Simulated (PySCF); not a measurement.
[Gd(MeCN)]3+ relaxed at several levels

Computed with PySCF 2.14.0, def2-SVP on the ligands, density fitting, scalar-relativistic core potentials, no spin-orbit coupling, vacuum. Each row is relaxed at its own level from the same template. Distances are means of the shortest metal–ligand contacts, charges and spins Mulliken's; removal energies are rigid, with the ligand's formal charge and no counterpoise, so too large; for an anion taken off a cation in vacuum most of it is the attraction of opposite charges, and multiply charged cations can part far more cheaply with an electron moved from ligand to metal. lcecp potentials hold a fixed number of 4f electrons in the core, out of states, spins and gaps. Ligands: MeCN acetonitrile.

```csv
level,basis on the metal,point group,M–MeCN (Å),charge on M (e),removal of one MeCN (eV),"strongest infrared band, degenerate modes summed (cm⁻¹)",unstable modes (below −25 cm⁻¹)
TPSS,lcecp-1-SVP with ECP53,C3v,2.165,2.31,7.61,–,not given
```

(1) What does the calculation give for PBE0, lcecp-1-SVP with ECP53?

One start shape was tried for each, so a minimum needn't be the lowest isomer.

Answers

(1) point group: C3v, M–MeCN (Å): 2.151, charge on M (e): 2.35, removal of one MeCN (eV): 7.50, strongest infrared band, degenerate modes summed (cm⁻¹): 2186, unstable modes (below −25 cm⁻¹): 0.
```xyz
7

Gd    0.0000    0.0000   -0.4625
N     0.0000    0.0000    1.6889
C    -0.0001    0.0000    2.8776
C    -0.0001    0.0000    4.2768
H    -1.0496    0.0000    4.6584
H     0.5247   -0.9090    4.6584
H     0.5247    0.9090    4.6584
```

Run times: 7 timed runs behind this (inputs of 7 atoms) needed 0.1 to 42 s of wall time each (median 17 s), on 2 threads of AMD EPYC 7R43 (Zen 3) or Arm Neoverse V2. The hosts were shared with other jobs, which can slow a run.
